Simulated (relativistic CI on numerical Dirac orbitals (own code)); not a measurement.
**Line list: Electric-dipole lines, Fl LXVI**

Method of calculation: Dirac-Coulomb-Breit CI, KLI orbitals optimised for each configuration, model QED (radiative potential, 1s self-energy scaled to tabulated hydrogen-like ionisation energies up to Z = 110 and extrapolated), unscaled Slater integrals (own radial code, finite nucleus).

CI space (outside the closed core [Ar] 3d10): 4s²4p⁶4d¹⁰4f³, 4s²4p⁶4d⁹4f⁴, 4s²4p⁶4d¹⁰4f²5s, 4s²4p⁵4d¹⁰4f⁴, 4s²4p⁶4d¹⁰4f5s², 4s²4p⁶4d¹⁰4f²5p, 4s²4p⁶4d⁹4f³5s, 4s4p⁶4d¹⁰4f⁴, 4s²4p⁶4d¹⁰4f5s5p, 4s²4p⁶4d¹⁰4f²5d, 4s²4p⁶4d⁹4f²5s², 4s²4p⁶4d¹⁰4f²6s, 4s4p⁶4d¹⁰4f²5s². Levels of other configurations are missing.

```csv
λ vac (nm),Lower,Upper,A (s⁻¹),gf,Branching (%)
2.3954,4s²4p⁶4d¹⁰4f³ ⁴I°9/2 [1],4s²4p⁶4d⁹4f⁴ ⁶G11/2 [170],1.52e+10,1.57e-02,57.6
2.4076,4s²4p⁶4d¹⁰4f³ ⁴I°9/2 [1],4s²4p⁶4d⁹4f⁴ ⁴K11/2 [161],6.01e+12,6.27e+00,99.9
2.4197,4s²4p⁶4d¹⁰4f³ ⁴I°9/2 [1],4s²4p⁶4d⁹4f⁴ ⁶H11/2 [152],5.99e+10,6.31e-02,59.7
2.4246,4s²4p⁶4d¹⁰4f³ ⁴I°9/2 [1],4s²4p⁶4d⁹4f⁴ ²G9/2 [150],2.36e+10,2.08e-02,88.0
2.4298,4s²4p⁶4d¹⁰4f³ ⁴I°9/2 [1],4s²4p⁶4d⁹4f⁴ ²H11/2 [148],1.93e+11,2.05e-01,98.4
2.4370,4s²4p⁶4d¹⁰4f³ ⁴I°9/2 [1],4s²4p⁶4d⁹4f⁴ ⁴G7/2 [143],2.76e+10,1.97e-02,48.0
2.4509,4s²4p⁶4d¹⁰4f³ ²D°3/2 [2],4s²4p⁶4d⁹4f⁴ ⁴D1/2 [168],1.35e+11,2.43e-02,79.7
2.4510,4s²4p⁶4d¹⁰4f³ ⁴I°9/2 [1],4s²4p⁶4d⁹4f⁴ ²H9/2 [139],7.17e+11,6.46e-01,99.7
2.4520,4s²4p⁶4d¹⁰4f³ ⁴I°9/2 [1],4s²4p⁶4d⁹4f⁴ ⁴I9/2 [138],2.60e+12,2.35e+00,99.9
2.4569,4s²4p⁶4d¹⁰4f³ ²D°3/2 [2],4s²4p⁶4d⁹4f⁴ ²F5/2 [166],2.15e+12,1.17e+00,73.7
2.4582,4s²4p⁶4d¹⁰4f³ ²D°3/2 [2],4s²4p⁶4d⁹4f⁴ ⁴D1/2 [165],2.47e+12,4.47e-01,99.5
2.4631,4s²4p⁶4d¹⁰4f³ ⁴I°9/2 [1],4s²4p⁶4d⁹4f⁴ ²H11/2 [134],1.64e+10,1.79e-02,95.6
2.4662,4s²4p⁶4d¹⁰4f³ ⁴I°9/2 [1],4s²4p⁶4d⁹4f⁴ ²G9/2 [132],2.89e+10,2.63e-02,88.9
2.4713,4s²4p⁶4d¹⁰4f³ ⁴I°9/2 [1],4s²4p⁶4d⁹4f⁴ ²H11/2 [130],7.92e+10,8.70e-02,97.9
2.4761,4s²4p⁶4d¹⁰4f³ ⁴I°9/2 [1],4s²4p⁶4d⁹4f⁴ ⁴H7/2 [129],2.10e+12,1.54e+00,95.4
2.4857,4s²4p⁶4d¹⁰4f³ ²D°3/2 [2],4s²4p⁶4d⁹4f⁴ ²D3/2 [146],9.38e+11,3.48e-01,69.5
2.4877,4s²4p⁶4d¹⁰4f³ ²D°3/2 [2],4s²4p⁶4d⁹4f⁴ ⁴D5/2 [145],7.51e+10,4.18e-02,82.3
2.4901,4s²4p⁶4d¹⁰4f³ ²D°3/2 [2],4s²4p⁶4d⁹4f⁴ ⁴F3/2 [144],5.44e+11,2.02e-01,69.5
2.4901,4s²4p⁶4d¹⁰4f³ ⁴I°9/2 [1],4s²4p⁶4d⁹4f⁴ ²G7/2 [127],4.69e+10,3.49e-02,76.5
2.4930,4s²4p⁶4d¹⁰4f³ ²F°5/2 [3],4s²4p⁶4d⁹4f⁴ ²F5/2 [166],7.64e+11,4.27e-01,26.2
2.5069,4s²4p⁶4d¹⁰4f³ ⁴I°9/2 [1],4s²4p⁶4d⁹4f⁴ ⁴F7/2 [125],6.86e+10,5.17e-02,86.9
2.5084,4s²4p⁶4d¹⁰4f³ ⁴I°9/2 [1],4s²4p⁶4d⁹4f⁴ ²G9/2 [124],5.94e+10,5.60e-02,94.3
2.5146,4s²4p⁶4d¹⁰4f³ ²D°3/2 [2],4s²4p⁶4d⁹4f⁴ ⁴P1/2 [136],1.91e+11,3.63e-02,98.5
2.5146,4s²4p⁶4d¹⁰4f³ ²D°3/2 [2],4s²4p⁶4d⁹4f⁴ ²F5/2 [135],1.32e+11,7.51e-02,95.9
2.5227,4s²4p⁶4d¹⁰4f³ ²F°5/2 [3],4s²4p⁶4d⁹4f⁴ ²D3/2 [146],4.10e+11,1.56e-01,30.4
2.5272,4s²4p⁶4d¹⁰4f³ ²F°5/2 [3],4s²4p⁶4d⁹4f⁴ ⁴F3/2 [144],2.36e+11,9.03e-02,30.1
2.5285,4s²4p⁶4d¹⁰4f³ ²F°5/2 [3],4s²4p⁶4d⁹4f⁴ ⁴G7/2 [143],2.70e+10,2.07e-02,47.0
2.5399,4s²4p⁶4d¹⁰4f³ ²D°3/2 [2],4s²4p⁶4d⁹4f⁴ ⁴D3/2 [128],8.86e+10,3.43e-02,67.3
2.5400,4s²4p⁶4d¹⁰4f³ ⁴I°9/2 [1],4s²4p⁶4d⁹4f⁴ ²G9/2 [115],1.62e+10,1.57e-02,76.0
2.5706,4s²4p⁶4d¹⁰4f³ ²F°5/2 [3],4s²4p⁶4d⁹4f⁴ ⁴H7/2 [129],9.77e+10,7.74e-02,4.4
```

Terms are leading LS components. Brackets give the number of a level in order of energy, since labels repeat. The list gives strong lines, with weight on those to low levels, without lines whose two gauges differ by over a factor of 2.5, among the lowest 200 of 2977 levels, so that lines to higher ones, which can be the strongest, are missing. Levels whose partners in the same complex of configurations lie outside the list can be far off, and so can their lines. Rates are taken at the computed energies, electric ones in the length gauge.

At this charge energies of transitions that change n are usually good to better than 1 %, and those within a shell (Δn = 0) to a few per cent.

LS names give the leading component of a level, which can be under half, so a name can repeat, a term be missing and a line seem to break the LS rules.

The calculation behind this took 2.3 s (wall time) on one thread (processor not recorded).
